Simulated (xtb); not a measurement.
Cl₃Lu (SMILES [Cl][Lu]([Cl])[Cl]), singlet, at a GFN2-xTB geometry (such geometries of metal compounds can be far from the true shape); GFN2-xTB run with xtb 6.7.1.

This input is right and runs as meant.

Input for xtb:
```
$ xtb mol.xyz --gfn 2 --chrg 0 --uhf 0 --json

# file mol.xyz
4

Lu     0.11745897     0.35785999     0.22337050
Cl     1.81101761    -0.79670120    -0.87104379
Cl    -0.88627084    -1.35131577     1.43586369
Cl    -1.41531070     0.65342525    -1.49772024
```

It converges to -14.81437 Eh.

Edit:
```diff
-$ xtb mol.xyz --gfn 2 --chrg 0 --uhf 0 --json
+$ xtb mol.xyz --gfn 2 --chrg 0 --uhf 0 --solvent --json
```

Question: What happens when this is run?

Answer: An option is misspelt. The program ignores the option; the run is otherwise unchanged.

Edit:
```diff
 4
-
```

Question: What does the program do after this edit?

Answer: The XYZ file lacks its comment line. The program stops before any SCF cycle: `-1- Error: Atom number missmatch in xyz file`.

Edit:
```diff
-$ xtb mol.xyz --gfn 2 --chrg 0 --uhf 0 --json
+$ xtb mol.xyz --gfn 2 --chrg 1 --uhf 0 --json
```

Question: What does the program do after this edit?

Answer: The charge was typed as 1. The run ends without an error, but with the wrong result: -14.27323 Eh against -14.81437 Eh for the correct input (339.6 kcal/mol). Signs: gap 3.03 eV in place of 2.75 eV; gradient norm 0.015 Eh/bohr in place of 0.000 Eh/bohr.

Edit:
```diff
-Cl    -0.88627084    -1.35131577     1.43586369
+Cl   -0,88627084   -1.35131577    1.43586369
```

Question: What does the program do after this edit?

Answer: A coordinate of atom 3 has a decimal comma. The run ends without an error, but with the wrong result: -14.79524 Eh against -14.81437 Eh for the correct input (12.01 kcal/mol). Signs: gap 2.42 eV in place of 2.75 eV; gradient norm 0.096 Eh/bohr in place of 0.000 Eh/bohr.
